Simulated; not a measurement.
Results of a calculation; reference values are marked as such.
Species: Ra4+. Configuration: [Hg] 6p2 5f2 (not the ground configuration). Level of theory: scalar-relativistic Kohn-Sham, PBE, spin-polarised, spherical densities, point nucleus; open shells are filled with parallel spins first (spin-orbit coupling, left out, can overturn this in heavy ions) (a radial shooting solver on a logarithmic mesh with Libxc functionals). Some entries of the table are withheld. Estimate them.

| orbital | occ. | eigenvalue (hartree) | <1/r> (bohr^-1) |
|---|---|---|---|
| 1s up | 1 | -3832.250 | 113.8 |
| 1s down | 1 | -3832.247 | 113.8 |
| 2s up | 1 | -705.3397 | 26.77 |
| 2s down | 1 | -705.3388 | 26.77 |
| 2p up | 3 | -594.2055 | 22.83 |
| 2p down | 3 | -594.2037 | 22.83 |
| 3s up | 1 | -175.9282 | 9.896 |
| 3s down | 1 | -175.9231 | 9.896 |
| 3p up | 3 | -144.7228 | 8.774 |
| 3p down | 3 | -144.7174 | 8.774 |
| 3d up | 5 | -115.8677 | 8.181 |
| 3d down | 5 | -115.8634 | 8.181 |
| 4s up | 1 | -44.13553 | 4.298 |
| 4s down | 1 | -44.13053 | 4.297 |
| 4p up | 3 | -33.92997 | 3.816 |
| 4p down | 3 | -33.92529 | 3.815 |
| 4d up | 5 | -23.05510 | 3.444 |
| 4d down | 5 | -23.05006 | 3.444 |
| 4f up | 7 | -11.30062 | 3.087 |
| 4f down | 7 | -11.29403 | 3.087 |
| 5s up | 1 | -10.18806 | 1.892 |
| 5s down | 1 | -10.16853 | 1.894 |
| 5p up | 3 | -7.14706 | 1.631 |
| 5p down | 3 | -7.12101 | 1.635 |
| 5d up | 5 | -3.83326 | 1.318 |
| 5d down | 5 | -3.79024 | 1.327 |
| 6s up | 1 | (1) | 0.7958 |
| 6s down | 1 | (2) | 0.8025 |
| 6p up | 2 | -1.85114 | 0.6565 |
| 6p down | 0 | -1.73427 | 0.6539 |
| 5f up | 2 | -1.08736 | 0.7294 |
| 5f down | 0 | -0.99191 | 0.7413 |

Answer. 
(1) 6s up eigenvalue (hartree): -2.57600
(2) 6s down eigenvalue (hartree): -2.46468

Run time: the calculation behind this took 0.46 s of wall time on one thread (processor not recorded).
